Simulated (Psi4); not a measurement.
CH2Cl, doublet, at a GFN2-xTB geometry.

Input for Psi4:
```
memory 2 GB

molecule mol {
0 2
  C    -1.098627    0.003037   -0.023013
  Cl    0.576869   -0.001595    0.012084
  H    -1.604785    0.945302   -0.039270
  H    -1.610222   -0.936413   -0.028077
}

set basis aug-cc-pvdz
set reference uks
set scf_type pk
set puream true
set d_convergence 1e-8
set dft_radial_points 99
set dft_spherical_points 590

energy('pbe')
print_variables()
```

**Question.** What does this run give for the <S^2>, number of basis functions, total energy, dipole moment?

**Answer.** 
* **<S^2>**: 0.753
* **number of basis functions**: 68
* **total energy**: -499.2059 Eh
* **dipole moment**: 0.91 D

These values belong to the state on which the SCF converged, which isn't shown to be the lowest.
